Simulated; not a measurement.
`[NH2][Ga]([SiH3])[BH]F` + `BCC#C` → `BCBF` + `C#[C][Ga]([NH2])[SiH3]`  (redistribution)

Isolated molecules relaxed with PBE0-D4/def2-TZVP; ΔE leaves out vibrations. CBS: MP2 limit from def2 TZ/QZ plus the TZ coupled-cluster correction, frozen cores. DFT in def2-TZVPP. B3LYP here is the variant with VWN-RPA as its local correlation; programs differ in this. HSE06 is defined as in plane-wave codes. For Ga outer-core shells are correlated without core-valence functions, which leaves a few kJ/mol of doubt a bond. Scalar relativity is left out up to krypton. Each species was taken in one conformer, which may not be the lowest.

```json
{"level": "B97M-V", "ΔE (kcal/mol)": "-28.5", "difference from CCSD(T)/CBS": "0.1"}
{"level": "PBE0-D4", "ΔE (kcal/mol)": "-26.0", "difference from CCSD(T)/CBS": "2.6"}
{"level": "B3LYP-D4", "ΔE (kcal/mol)": "-26.4", "difference from CCSD(T)/CBS": "2.2"}
{"level": "PBE-QIDH", "ΔE (kcal/mol)": "-28.6", "difference from CCSD(T)/CBS": "0.0"}
{"level": "revPBE", "ΔE (kcal/mol)": "-24.5", "difference from CCSD(T)/CBS": "4.1"}
{"level": "BLYP", "ΔE (kcal/mol)": "-25.1", "difference from CCSD(T)/CBS": "3.5"}
{"level": "r2SCAN", "ΔE (kcal/mol)": "-28.0", "difference from CCSD(T)/CBS": "0.6"}
{"level": "HSE06", "ΔE (kcal/mol)": "-25.8", "difference from CCSD(T)/CBS": "2.8"}
{"level": "BHLYP", "ΔE (kcal/mol)": "-27.7", "difference from CCSD(T)/CBS": "0.9"}
{"level": "CAM-B3LYP", "ΔE (kcal/mol)": "-27.0", "difference from CCSD(T)/CBS": "1.6"}
{"level": "LC-ωPBE", "ΔE (kcal/mol)": "-26.6", "difference from CCSD(T)/CBS": "2.0"}
{"level": "CCSD/def2-SVP", "ΔE (kcal/mol)": "-29.0", "difference from CCSD(T)/CBS": "-0.4"}
{"level": "HF/def2-TZVPP", "ΔE (kcal/mol)": "-29.2", "difference from CCSD(T)/CBS": "-0.6"}
{"level": "HF/CBS(def2)", "ΔE (kcal/mol)": "-29.4", "difference from CCSD(T)/CBS": "-0.8"}
{"level": "MP2/CBS(def2)", "ΔE (kcal/mol)": "-30.1", "difference from CCSD(T)/CBS": "-1.5"}
{"level": "CCSD/CBS(def2)", "ΔE (kcal/mol)": "-28.3", "difference from CCSD(T)/CBS": "0.3"}
{"level": "CCSD(T)/CBS", "ΔE (kcal/mol)": "-28.6", "difference from CCSD(T)/CBS": "0"}
```

**Question.** What do rigid-rotor, harmonic-oscillator terms from PBE0-D4/def2-TZVP frequencies (298.15 K, 1 bar) make of the CCSD(T)/CBS value? (An estimate is asked.)

**Answer.** The calculation gave: ΔZPE = +0.5 kcal/mol, ΔH = -28.4 kcal/mol, ΔS = -13 J/(mol·K), ΔG = -27.5 kcal/mol. Modes under 50 cm⁻¹ make the entropy rough.

Largest T1 diagnostic among the species: 0.015.

Leaving LDA and LC-ωPBE aside and taking each functional with its dispersion term where it has one, the values, not all of them listed here, spread over 3.8 kcal/mol, from PBE-QIDH to PBE-D4. From BLYP to BHLYP (50 % exact exchange), in def2-TZVPP and without D4, ΔE moves by −2.6 kcal/mol.

CCSD(T)/CBS has its own doubt, a few kJ/mol and more with outer-core shells, so smaller differences from it don't rank the levels.

Wall-clock times of runs on species here (9 to 11 atoms): CCSD(T)/def2-SVP single point (4 runs), 1.3 to 12 s each on 2 to 4 threads, plus one NVIDIA H100 GPU for one of the runs; LC-wPBE/def2-TZVPP single point (4 runs), 1.3 to 4.4 s each on 2 to 4 threads; PBE0-D4/def2-TZVPP single point (4 runs), 1.3 to 6 s each on 2 to 4 threads; B97M-V/def2-TZVPP single point (4 runs), 3.1 to 13 s each on 2 to 4 threads; PBE0-D4/def2-TZVP relaxation (4 runs), 19 s to 3.1 min each on 2 to 4 threads, plus one NVIDIA H100 GPU for one of the runs; PBE0-D4/def2-TZVP vibrational analysis (4 runs), 51 s to 3.3 min each on 2 to 4 threads, plus one NVIDIA H100 GPU for one of the runs. They ran on various AMD EPYC, Arm Neoverse and Intel Xeon processors. The hosts and some GPUs were shared, so the times are rough. The program was a development build.
